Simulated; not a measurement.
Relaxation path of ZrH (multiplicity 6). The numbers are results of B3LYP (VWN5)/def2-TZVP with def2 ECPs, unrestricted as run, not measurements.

```xyz
2

Zr    -0.0387    -0.0311    -1.0318
H      0.0387     0.0311     1.0318
```
Charge 0, spin multiplicity 6.

Energy above the end point at the optimiser's evaluations (trial steps that it rejected included):

```
evaluation  kcal/mol
----------  --------
1               6.67
2               3.92
3               3.44
4               2.41
5               1.61
6               0.98
8               0.32
9               0.18
10              0.09
11              0.04
12              0.02
13              0.00
```

Distances along the way (Å):

| evaluation | Zr1–H2 |
|---|---|
| 1 | 2.07 |
| 3 | 2.47 |
| 5 | 3.26 |
| 8 | 4.45 |
| 10 | 5.23 |
| 13 | 6.40 |

Outcome: it ends as separated Zr + H (closest contact Zr1···H2 6.4 Å); no bound minimum reached, the pieces drift apart (C∞v). Spin–orbit coupling is left out, which matters for heavy atoms. Which piece holds the spin is not read from the run. Distances between the pieces and their soft modes are only loosely converged. At this level the state lies 71.7 kcal/mol above the end found at multiplicity 4. <S²> = 8.75.
